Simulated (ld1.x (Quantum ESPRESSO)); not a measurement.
**Pseudopotential generation for Yb: PAW, PBEsol, scalar-relativistic.**

Input for ld1.x (Quantum ESPRESSO) 7.5:

```
&input
   title='Yb', zed=70., rel=1, dft='PBESOL', iswitch=3,
   config='[Xe] 4f14 5d0 6s2 6p0',
   nld=4, rlderiv=2.95, eminld=-6.0, emaxld=5.0, deld=0.02
 /
 &inputp
   pseudotype=3, lpaw=.true., tm=.true., lloc=-1, rcloc=1.40,
   nlcc=.false.,
   which_augfun='BESSEL', rmatch_augfun=0.30,
   file_pseudopw='Yb.UPF', file_wfcaegen='ae.wfc', file_wfcncgen='nc.wfc', file_beta='beta', file_chi='chi', file_wfcusgen='us.wfc'
 /
8
5S  1  0   2.00   0.00  0.45  0.60  0.0
6S  2  0   2.00   0.00  0.45  0.60  0.0
5P  2  1   6.00   0.00  2.35  2.65  0.0
6P  3  1   0.00   0.00  2.35  2.65  0.0
5D  3  2   0.00   0.00  1.95  2.70  0.0
5D  3  2   0.00   3.75  1.95  2.70  0.0
4F  4  3  14.00   0.00  1.00  1.05  0.0
4F  4  3   0.00   1.45  1.00  1.05  0.0
 &test
   configts(1)='4f14 5s2 5p6 5d0 6s2 6p0'
 /
```

Command:

```bash
ld1.x < Yb.in > Yb.out
```

Output (shortened: banner, matrices, multipoles, cross overlaps and the repeated all-electron block are left out):

```
[... start of the log left out ...]
       Zero norm: self consistency problem; state:  2 (l=  0, j=0.0)

       Warning: n=2, l=0 expected 1 nodes, found 2
       Setting wfc to zero for this iteration
       (This warning will only be printed once per wavefunction)

       Zero norm: self consistency problem; state:  5 (l=  0, j=0.0)

       Warning: n=4, l=3 expected 0 nodes, found 1
       Setting wfc to zero for this iteration
       (This warning will only be printed once per wavefunction)

       Zero norm: self consistency problem; state:  1 (l=  3, j=0.0)
       Zero norm: self consistency problem; state:  2 (l=  0, j=0.0)

       Warning: n=2, l=1 expected 0 nodes, found 1
       Setting wfc to zero for this iteration
       (This warning will only be printed once per wavefunction)

       Zero norm: self consistency problem; state:  3 (l=  1, j=0.0)
       Zero norm: self consistency problem; state:  5 (l=  0, j=0.0)
       Zero norm: self consistency problem; state:  1 (l=  3, j=0.0)
       Zero norm: self consistency problem; state:  2 (l=  0, j=0.0)
       Zero norm: self consistency problem; state:  3 (l=  1, j=0.0)
       Zero norm: self consistency problem; state:  5 (l=  0, j=0.0)
       Zero norm: self consistency problem; state:  1 (l=  3, j=0.0)
       Zero norm: self consistency problem; state:  2 (l=  0, j=0.0)
       Zero norm: self consistency problem; state:  3 (l=  1, j=0.0)
       Zero norm: self consistency problem; state:  5 (l=  0, j=0.0)

 %%%%%%%%%%%%%%%%%%%%%%%%%%%%%%%%%%%%%%%%%%%%%%%%%%%%%%%%%%%%%%%%%%%%%%%%%%%%%%
     Error in routine run_pseudo (1):
     Errors in PS-KS equation
 %%%%%%%%%%%%%%%%%%%%%%%%%%%%%%%%%%%%%%%%%%%%%%%%%%%%%%%%%%%%%%%%%%%%%%%%%%%%%%

     stopping ...
```

The run stopped because the pseudo-atom solver did not find the valence states with the expected number of nodes, which is the usual sign of a ghost state.

The run took about 0.89 s on one core of a shared server CPU.
